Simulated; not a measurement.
Reactions of BrGaH₂, SMILES `[GaH2][Br]`.

Isolated molecules relaxed with PBE0-D4/def2-TZVP; ΔE leaves out vibrations. CCSD(T)/CBS adds triple-zeta CCSD(T) − MP2 to the extrapolated MP2 energy (def2 sets, frozen cores). This one scheme is used for every species. For Br, Ga outer-core shells are correlated without core-valence functions, which leaves a few kJ/mol of doubt a bond. Scalar relativity is left out up to krypton. Each species was taken in one conformer, which may not be the lowest. Close contacts that the SMILES don't draw, and that count in the energies: Ga···F 2.17 Å in `FC([SiH3])[O][GaH][Br]`.

```csv
reaction,CCSD(T)/CBS(def2) (kJ/mol)
`[GaH2][Br]` + `FC(Br)(Br)Br` → `[Br][GaH][Br]` + `FC(Br)Br`,-216
`[GaH2][Br]` + `BO` → `B[O][GaH2]` + HBr,80
`[GaH2][Br]` + `FCOC(F)[SiH3]` → `FC([SiH3])[O][GaH][Br]` + `CF`,-111
`[GaH2][Br]` + `[SiH3]CS` → `[SiH3]C[S][GaH2]` + HBr,?
```

**Question.** Fill in the missing values. (Best estimate.)

**Answer.** Computed: `[GaH2][Br]` + `[SiH3]CS` → `[SiH3]C[S][GaH2]` + HBr: +36.2 kJ/mol.

Largest T1 diagnostic: 0.016, for `B[O][GaH2]`.

Wall-clock times of runs on species here: PBE0-D4/def2-TZVP vibrational analysis (10 runs), 3.5 s to 2.1 min each. They ran on 2 to 4 threads of various AMD EPYC and Arm Neoverse processors (where recorded), plus one NVIDIA H100 GPU for one of the runs. Some shared hosts and GPUs; development build.
